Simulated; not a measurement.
`CC([SiH3])CCl` + `CSS` → `[SiH3]SS` + `CC(C)CCl`  (formal exchange of groups at the Si–C bond)

Computed with an electronic-structure code on PBE0-D4/def2-TZVP structures; ΔE is electronic, products minus reactants. CCSD(T)/CBS adds triple-zeta CCSD(T) − MP2 to the extrapolated MP2 energy (def2 sets, frozen cores). Functionals use def2-TZVPP. B3LYP here is the variant with VWN-RPA as its local correlation; programs differ in this. One conformer a species, not always the lowest.

`CC([SiH3])CCl`:

Cartesian coordinates in Å:
```
C 1.355 -0.424 -0.515
C -0.030 -0.411 0.123
Si -0.169 0.980 1.397
C -1.145 -0.281 -0.890
Cl -1.213 -1.670 -2.028
H 1.445 -1.245 -1.230
H 2.138 -0.542 0.236
H 1.549 0.508 -1.055
H -0.182 -1.346 0.678
H -1.505 0.961 2.052
H 0.017 2.298 0.730
H 0.885 0.810 2.431
H -2.126 -0.245 -0.417
H -1.020 0.607 -1.512
```

`CSS`:

```xyz
7

C    -0.787    0.369    0.431
S    -0.146   -1.198   -0.186
S     1.855   -0.849   -0.335
H    -0.666    1.161   -0.307
H    -0.299    0.645    1.366
H    -1.852    0.208    0.614
H     1.894   -0.336   -1.582
```

`[SiH3]SS`:

Cartesian coordinates in Å:
```
Si -0.327 0.168 0.942
S -1.051 -0.078 -1.061
S 0.742 0.264 -2.026
H 0.263 1.517 1.112
H 0.691 -0.868 1.244
H -1.509 0.000 1.829
H 1.191 -1.005 -2.039
```

`CC(C)CCl`:

Cartesian coordinates in Å:
```
C 0.869 0.775 0.915
C -0.109 -0.222 0.306
C -1.347 0.478 -0.229
C 0.611 -1.011 -0.770
Cl -0.373 -2.352 -1.423
H 1.217 1.491 0.163
H 1.746 0.277 1.336
H 0.391 1.345 1.715
H -0.414 -0.931 1.085
H -1.861 1.018 0.569
H -1.075 1.204 -1.002
H -2.049 -0.233 -0.666
H 1.522 -1.466 -0.381
H 0.871 -0.374 -1.617
```

Problem. Is it downhill or uphill in electronic energy at CCSD(T)/CBS, and by how much? (Best estimate.)

Solution. The calculation gave: Downhill: ΔE = -0.75 eV.

Problem. What do these levels give: PBE0-D4, B3LYP-D4, ωB97X-V, r2SCAN, HF/def2-TZVPP, CCSD/def2-TZVPP, CCSD(T)/def2-TZVPP, HF/def2-QZVPP, MP2/def2-QZVPP, HF/CBS(def2), MP2/CBS(def2), CCSD/CBS(def2)? (An estimate is asked.)

Solution. The program gave: PBE0-D4 -0.71, B3LYP-D4 -0.69, ωB97X-V -0.72, r2SCAN -0.71, HF/def2-TZVPP -0.80, CCSD/def2-TZVPP -0.76, CCSD(T)/def2-TZVPP -0.75, HF/def2-QZVPP -0.79, MP2/def2-QZVPP -0.76, HF/CBS(def2) -0.79, MP2/CBS(def2) -0.76, CCSD/CBS(def2) -0.76 eV.

Largest T1 diagnostic among the species: 0.012.

From PBE to PBE0 (25 % exact exchange), in def2-TZVPP and without D4, ΔE moves by −0.04 eV. In def2-TZVPP, CCSD(T) changes the Hartree–Fock value by +0.05 eV (the triples alone add +0.01 eV) and MP2 changes it by +0.04 eV.

Wall times of runs on species here (7 to 14 atoms): PBE0-D4/def2-TZVPP single point (4 runs), 2.2 to 4.6 s each; B3LYP-D4/def2-TZVPP single point (4 runs), 2.9 to 9 s each; wB97X-V/def2-TZVPP single point (4 runs), 6 to 11 s each; MP2/def2-QZVPP single point (4 runs), 11 to 47 s each; PBE0-D4/def2-TZVP vibrational analysis (3 runs), 57 s to 5 min each; CCSD(T)/def2-TZVPP single point (4 runs), 23 s to 11 min each. They ran on 2 to 4 threads of various Arm Neoverse and Intel Xeon processors (where recorded). Some hosts were shared, so the times are rough. The program was a development build.
